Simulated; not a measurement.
`CCCC(CC)CC` + `N[SiH](N)Cl` → `CC[Si](N)(N)Cl` + `CCCCCC`  (formal exchange of groups at a C–C bond)

Program: an electronic-structure code. Geometries: PBE0-D4/def2-TZVP. ΔE: electronic, gas phase. CCSD(T)/CBS adds triple-zeta CCSD(T) − MP2 to the extrapolated MP2 energy (def2 sets, frozen cores). Functionals use def2-TZVPP. B3LYP here is the variant with VWN-RPA as its local correlation; programs differ in this. Each species was taken in one conformer, which may not be the lowest.

Task: Is it downhill or uphill in electronic energy at CCSD(T)/CBS, and by how much? (Best estimate.)

Result: Computed: Downhill: ΔE = -8.7 kcal/mol.

Task: What do these levels give: PBE0-D4, B3LYP-D4, ωB97X-V, ωB97M-V, B2PLYP, PBE, r2SCAN, PBE0, B3LYP, CCSD(T)/def2-TZVPP, SCS-MP2/def2-QZVPP, MP2/CBS(def2)? (An estimate is asked.)

Result: Computed: PBE0-D4 -10.0, B3LYP-D4 -10.3, ωB97X-V -9.1, ωB97M-V -9.7, B2PLYP -9.4, PBE -9.9, r2SCAN -10.1, PBE0 -9.8, B3LYP -9.8, CCSD(T)/def2-TZVPP -8.5, SCS-MP2/def2-QZVPP -8.4, MP2/CBS(def2) -8.8 kcal/mol.

Largest T1 diagnostic among the species: 0.009.

Wall-clock time of a run on species here: PBE0-D4/def2-TZVP vibrational analysis, 2.4 min. It ran on 2 threads (processor not recorded). Development build of the program.
